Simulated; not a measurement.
Values are calculated unless marked as measured or tabulated.
Initial-state core-level shifts of the fermium ion Fm+ when its valence configuration changes from [Rn] 5f12 7s1. Level of theory: Dirac Kohn-Sham, PBE, spin-unpolarised, spherical densities, finite nucleus; open shells fill j = l - 1/2 first; Fermi nuclear charge, rms radius 5.89 fm (estimated from 0.836 A^(1/3) + 0.57 fm) (a radial shooting solver on a logarithmic mesh with Libxc functionals). Shifts are changes of the shell-averaged eigenvalues in eV (positive: less bound); the change of the density at the nucleus, which sets a Mossbauer isomer shift, is in e/bohr^3, on a base of 1.218e+07.

| valence | 2s | 4s | 5s | 6s | density at nucleus |
|---|---|---|---|---|---|
| 5f10 6d2 7s1 | -10.756 | -11.449 | -11.289 | -7.416 | +444 |
| 5f11 6d1 7s1 | -5.245 | -5.567 | -5.518 | -3.768 | +210 |
| 5f11 7s2 | -6.749 | -7.041 | -7.002 | -5.343 | +621 |
| 5f11 6d1 7s0.5 7p0.5 | -5.807 | -6.129 | -6.080 | -4.339 | +52 |
| 5f11 7s1 7p1 | -7.884 | -8.173 | -8.134 | -6.493 | +295 |
| 5f10 7s1 7p2 | -16.428 | -17.044 | -16.886 | -13.097 | +658 |
| 5f12 6d1 | +1.035 | +1.015 | +1.029 | +1.156 | -324 |
| 5f10.5 7s1 7p1.5 | -12.084 | -12.533 | -12.445 | -9.789 | +469 |
| 5f10 6d1 7s2 | -12.440 | -13.099 | -12.944 | -9.121 | +897 |

Run times: 10 timed runs behind this needed 0.2 to 0.23 s of wall time each (median 0.21 s), on one thread (processor not recorded).
